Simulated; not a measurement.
Trial structure: C4H12Si (intended: SMILES CC[C@@H](C)[SiH3]), positions of C2 and Si5 exchanged.

```xyz
17

C     -1.8706     0.9443    -0.5480
C      2.0662     0.0396     0.6331
C      0.2003    -0.1532     0.4737
C     -0.1285    -1.5930     0.0622
Si    -0.3430     0.8810    -0.5321
H     -2.2645     1.1019     0.4785
H     -2.2992     0.0126    -0.9715
H     -2.1977     1.7928    -1.1853
H      0.0309     1.8915    -0.2556
H      0.0248     0.6521    -1.5565
H     -0.2345     0.0430     1.4778
H      0.3348    -2.3117     0.7717
H      0.2476    -1.8060    -0.9616
H     -1.2241    -1.7651     0.0883
H      2.5770    -0.9226     1.6206
H      2.3827     1.4056     1.0755
H      2.6979    -0.2127    -0.6706
```
Charge 0, spin multiplicity 1.

Calculation: PBE0/def2-TZVP, restricted as run.

After 13 energy evaluations the energy has fallen by 13.60 eV and it rearranges, SMILES C[SiH2]C(C)C. Against the start: Newly counted as bonds: C2–C3 (1.88 → 1.53 Å), C2–H15 (1.47 → 1.10 Å), C2–H16 (1.47 → 1.09 Å), C2–H17 (1.47 → 1.09 Å). The end point (C1): minimum.

Final geometry:
```xyz
17

C     -2.1433     1.0100    -0.6185
C      1.9909    -0.1103     0.6324
C      0.4704    -0.2367     0.5768
C      0.0467    -1.6507     0.1870
Si    -0.2706     1.0625    -0.5748
H     -2.5635     1.1626     0.3789
H     -2.5059     0.0514    -0.9969
H     -2.5341     1.7952    -1.2700
H      0.1765     2.4155    -0.1306
H      0.2665     0.8421    -1.9511
H      0.0706    -0.0198     1.5770
H      0.4732    -2.3905     0.8727
H      0.3950    -1.9035    -0.8196
H     -1.0388    -1.7769     0.2024
H      2.4203    -0.8365     1.3307
H      2.3082     0.8856     0.9521
H      2.4380    -0.2998    -0.3485
```

The intended structure (SMILES CC[C@@H](C)[SiH3]) lies 0.46 eV higher at this level. Bonds are judged by distance (1.2 times the sum of covalent radii, 1.32 for bridging hydrogen, 1.5 where pieces are held stiffly; atoms across a flat four-ring of two O, N, S or halogen bridges, and doubly bridged s-block atoms, are not joined).
